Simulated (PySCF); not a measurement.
Someone meant to run CASSCF(2,3)/STO-3G (PySCF) on C4H7 (SMILES [CH-]=C(C)C), charge -1, singlet, geometry from GFN2-xTB (in this run its highest filled SCF level lies above zero, so its values depend strongly on the basis, on diffuse functions most of all).

The PySCF input:
```python
from pyscf import gto, scf, mcscf
import numpy

mol = gto.Mole()
mol.atom = '''
    C    -0.017079    0.137684    1.567119
    C    -0.002588    0.015899    0.238727
    H    -0.019375   -0.900336    2.055516
    C     0.003309    1.253666   -0.640106
    H    -0.005779    2.152562   -0.023252
    H     0.893269    1.292935   -1.287774
    H    -0.872859    1.287990   -1.306587
    C     0.010311   -1.253978   -0.638358
    H     0.006195   -2.152814   -0.015777
    H    -0.867325   -1.302457   -1.302631
    H     0.902155   -1.297503   -1.283782
'''
mol.basis = 'sto-3g'
mol.charge = -1
mol.spin = 0
mol.verbose = 4
mol.build()

mf = scf.RHF(mol)
mf.kernel()
mc = mcscf.CASSCF(mf, 3, 2)
mc.fix_spin_(ss=0.0)
mc.max_cycle_macro = 1
mc.kernel()
occ = numpy.linalg.eigvalsh(mc.fcisolver.make_rdm1(mc.ci, mc.ncas, mc.nelecas))[::-1]
ss = mc.fcisolver.spin_square(mc.ci, mc.ncas, mc.nelecas)[0]
print('natural occupations', occ.round(4), ' <S^2>', round(ss, 4))
```

It wrote (shortened):

```
******** <class 'pyscf.mcscf.mc1step.CASSCF'> ********
CAS (1e+1e, 3o), ncore = 15, nvir = 9
max_cycle_macro = 1
max_cycle_micro = 4
conv_tol = 1e-07
conv_tol_grad = None
orbital rotation max_stepsize = 0.02
orbital rotation threshold for CI restart = 0.01
augmented hessian ah_max_cycle = 30
augmented hessian ah_conv_tol = 1e-12
augmented hessian ah_linear dependence = 1e-14
augmented hessian ah_level shift = 1e-08
augmented hessian ah_start_tol = 2.5
augmented hessian ah_start_cycle = 3
augmented hessian ah_grad_trust_region = 3
kf_trust_region = 3
kf_interval = 4
ci_response_space = 4
ci_grad_trust_region = 3
with_dep4 0
natorb = False
canonicalization = True
sorting_mo_energy = False
ao2mo_level = 2
internal_rotation = False
******** <class 'pyscf.fci.addons.SpinPenaltyFCISolver'> ********
max. cycles = 50
conv_tol = 1e-08
davidson only = True
linear dependence = 1e-12
level shift = 0.001
max iter space = 12
nroots = 1
pspace_size = 400
spin = None
CASCI E = -153.410508583684  S^2 = 0.0000000
Set conv_tol_grad to 0.000316228
macro iter   1 ( 21 JK    4 micro), CASSCF E = -153.413328283385  dE = -2.81969970e-03  S^2 = 0.0000000
               |grad[o]|=0.00592  |grad[c]|=0.0139  |ddm|=0.011  |maxRot[o]|=0.304
1-step CASSCF not converged,   1 macro ( 21 JK   4 micro) steps
CASSCF canonicalization
Density matrix diagonal elements [1.98297214 0.01445074 0.00257713]
CASSCF energy = -153.413328283385
CASCI E = -153.413328283385  E(CI) = -0.547872136599779  S^2 = 0.0000000
natural occupations [1.983  0.0145 0.0026]  <S^2> 0.0
```

Why isn't this the intended calculation, and what should change?

max_cycle_macro is too small. The run doesn't converge: `1-step CASSCF not converged,   1 macro ( 21 JK   4 micro) steps`. Mend: leave the default.
```diff
 mc.fix_spin_(ss=0.0)
-mc.max_cycle_macro = 1
 mc.kernel()
```
The mended run converges to -153.41649 Eh.
